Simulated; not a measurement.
All-electron atom: the francium ion Fr4+ in [Xe] 4f14 5d9 6s2 6p3 5f1 (not the ground configuration). Calculated with a radial shooting solver on a logarithmic mesh with Libxc functionals: scalar-relativistic Kohn-Sham, BLYP, spin-polarised, spherical densities, finite nucleus; open shells are filled with parallel spins first (spin-orbit coupling, left out, can overturn this in heavy ions); Fermi nuclear charge, rms radius 5.6951 fm.

Unscreened Slater integrals over Kohn-Sham orbitals (cm^-1). They are taken over the spin-up orbitals. Empty in this configuration: 6d.

\begin{tabular}{lr}
integral & value \\ \hline
F0(5f,5f) & 112230 \\
F2(5f,5f) & 55986 \\
F4(5f,5f) & 36171 \\
F6(5f,5f) & 26367 \\
F0(5f,6p) & 104590 \\
F2(5f,6p) & 52176 \\
G2(5f,6p) & 42009 \\
G4(5f,6p) & 30098 \\
F0(5f,6s) & 115100 \\
G3(5f,6s) & 42208 \\
F0(5f,5d) & 137140 \\
F2(5f,5d) & 59043 \\
F4(5f,5d) & 36128 \\
G1(5f,5d) & 64706 \\
G3(5f,5d) & 39452 \\
G5(5f,5d) & 27922 \\
F0(5f,6d) & 85853 \\
F2(5f,6d) & 36858 \\
F4(5f,6d) & 22126 \\
G1(5f,6d) & 28118 \\
G3(5f,6d) & 20704 \\
G5(5f,6d) & 15552 \\
F0(6p,6p) & 100150 \\
F2(6p,6p) & 55390 \\
F0(6p,6s) & 107870 \\
G1(6p,6s) & 68889 \\
F0(6p,5d) & 120850 \\
F2(6p,5d) & 41981 \\
G1(6p,5d) & 13837 \\
G3(6p,5d) & 12913 \\
F0(6p,6d) & 84016 \\
F2(6p,6d) & 42096 \\
G1(6p,6d) & 45679 \\
G3(6p,6d) & 29304 \\
F0(6s,6s) & 118840 \\
F0(6s,5d) & 139090 \\
G2(6s,5d) & 26173 \\
F0(6s,6d) & 87641 \\
G2(6s,6d) & 23884 \\
F0(5d,5d) & 193960 \\
F2(5d,5d) & 102850 \\
F4(5d,5d) & 69705 \\
F0(5d,6d) & 94143 \\
F2(5d,6d) & 24060 \\
F4(5d,6d) & 11006 \\
G0(5d,6d) & 4947.4 \\
G2(5d,6d) & 6527.0 \\
G4(5d,6d) & 5574.2 \\
F0(6d,6d) & 74926 \\
F2(6d,6d) & 41032 \\
F4(6d,6d) & 28077 \\
\end{tabular}

Derived for the open shells (J is the average intra-shell exchange parameter used in DFT+U). 5d: Racah B = F2/49 - 5 F4/441 = 1309 cm^-1, C = 35 F4/441 = 5532 cm^-1, C/B = 4.23, F4/F2 = 0.678, J = (F2 + F4)/14 = 12330 cm^-1. 6p: J = F2/5 = 11080 cm^-1. 5f: F4/F2 = 0.646, F6/F2 = 0.471, J = (286 F2 + 195 F4 + 250 F6)/6435 = 4609 cm^-1.

Timing: the calculation behind this took 0.32 s (wall time) on one thread (processor not recorded).
